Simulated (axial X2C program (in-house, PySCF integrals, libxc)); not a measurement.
# What spin–orbit coupling does to FlCl

Calculated with an in-house relativistic program for diatomic molecules. Spin-free means the one-electron spin-free X2C Hamiltonian; two-component (2c) means X2C with spin–orbit coupling and atomic mean-field two-electron Coulomb and Gaunt terms, so the difference of the two also holds small scalar two-electron terms. Basis: Fl dyall-cv3z [14s16p11d8f1g], Cl dyall-av3z [9s8p3d2f] (cores contracted in-house); Gaussian nuclei, density fitting, unrestricted open shells. Masses: Fl 289 u (mass number), Cl 34.969 u.

Spin-free state: M_S = 1/2, Λ = 1 (beyond evenly filled blocks: π+α); fragments Fl + Cl.

| level | Re (Å) | ωe (cm⁻¹) | De (eV) | μ (D) |
| --- | --- | --- | --- | --- |
| PBE0 | 2.583 | 289.3 | 3.692 | -4.88 |
| TPSS | 2.604 | 282.0 | 3.810 | -4.72 |

Dipoles are positive if Cl is the positive end.

Question: Within this multiplet, which Ω should lie lowest by the rule for regular and inverted multiplets?

Answer: The open π shell holds one electron, so the multiplet is regular: Ω = Λ − 1/2 = 1/2. The PBE0 2c search agrees.

Two-component determinant lowest at the distance of the search:

Ω = 1/2 (⟨Sz⟩ = -0.19, ⟨Lz⟩ = 0.69 at PBE0); fragments Fl + Cl.

```
level  Re (Å)  ωe (cm⁻¹)  De (eV)  μ (D)
 PBE0   2.680      227.7    1.310  -4.86
 TPSS   2.711      219.4    1.561  -4.91
```

Question: From the two tables, how do the constants change at the PBE0 level (2c against spin-free)?

Answer: At the PBE0 level Re rises by 0.097 Å and ωe falls by 61.6 cm⁻¹; De is not compared, since the atomic limits differ or miss part of their spin–orbit lowering.

One determinant describes the state; a PBE0 search over occupations chose it and may have missed a lower one. De is counted from the lowest determinant-based energies of the atoms at the same level, without counterpoise correction. Density functionals use the spin component along the axis (collinear). In 2c an atomic determinant is not the ground J level, so De misses part of the atomic spin–orbit lowering. This holds for PBE0, TPSS. Without a current term, density functionals place determinants with orbital angular momentum somewhat too high.

Time and hardware: 4 timed runs behind this (inputs of 2 atoms) needed 9.4 to 17 s of wall time each, on one thread of Intel Xeon at 2.3 GHz. The hosts were shared with other jobs, which can slow a run.
